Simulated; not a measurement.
V(OEt)2(OMe)2 (C6H16O4V), 27 atoms. Hardware: 2 threads of AMD EPYC 7R13 on a shared host and a share (18 GiB) of an NVIDIA H100 80GB HBM3.

Correlated methods freeze 15 core orbitals; core or outer-core shells of V are correlated, in sets that lack core-valence functions. Single mean-field runs in def2-TZVP are fitted with def2-universal-jkfit.

**Question.** How many basis functions does each of these runs have, and roughly what does it cost? PBE0-D4/def2-SVP, charge 0 doublet, energy, from earlier orbitals; PBE-D4/def2-SVP, charge 0 doublet, relaxation, 27 steps; MP2/def2-TZVP, charge 0 doublet, energy, from earlier orbitals; PBE-D4/def2-SVP, charge 0 doublet, energy with a search over starts; r2SCAN-D4/def2-TZVP, charge 0 doublet, energy, from earlier orbitals; PBE-D4/def2-SVP, charge 0 doublet, energy, from earlier orbitals; RPA@PBE/def2-TZVP, charge 0 doublet, energy, from earlier orbitals; PBE0-D4/def2-TZVP, charge 0 doublet, energy, from earlier orbitals; B3LYP-D4/def2-TZVP, charge 0 doublet, energy, from earlier orbitals; PBE-D4/def2-TZVP, charge 0 doublet, energy and forces, from earlier orbitals.

**Answer.** Other jobs shared the machine, so times can vary by a factor of up to 3.

| run | functions | fitting or Cholesky vectors | wall time | peak host memory (GiB) |
| --- | --- | --- | --- | --- |
| PBE-D4/def2-SVP, charge 0 doublet, energy with a search over starts | 251 | 2830 | 3 s | 0.97 |
| PBE0-D4/def2-TZVP, charge 0 doublet, energy, from earlier orbitals | 451 | 1310 | 3.5 s | 0.95 |
| PBE-D4/def2-TZVP, charge 0 doublet, energy and forces, from earlier orbitals | 451 | 1310 | 3.9 s | 0.95 |
| PBE-D4/def2-SVP, charge 0 doublet, energy, from earlier orbitals | 251 | 2830 | 4.5 s | 0.97 |
| r2SCAN-D4/def2-TZVP, charge 0 doublet, energy, from earlier orbitals | 451 | 1310 | 4.8 s | 1.1 |
| B3LYP-D4/def2-TZVP, charge 0 doublet, energy, from earlier orbitals | 451 | 1310 | 4.9 s | 0.95 |
| MP2/def2-TZVP, charge 0 doublet, energy, from earlier orbitals | 451 | 3219 | 4.9 s | 0.96 |
| PBE0-D4/def2-SVP, charge 0 doublet, energy, from earlier orbitals | 251 | 2580 | 6 s | 0.96 |
| RPA@PBE/def2-TZVP, charge 0 doublet, energy, from earlier orbitals | 451 | 3219 | 7.5 s | 2.4 |
| PBE-D4/def2-SVP, charge 0 doublet, relaxation, 27 steps | 251 | 2830 | 66 s | 0.96 |
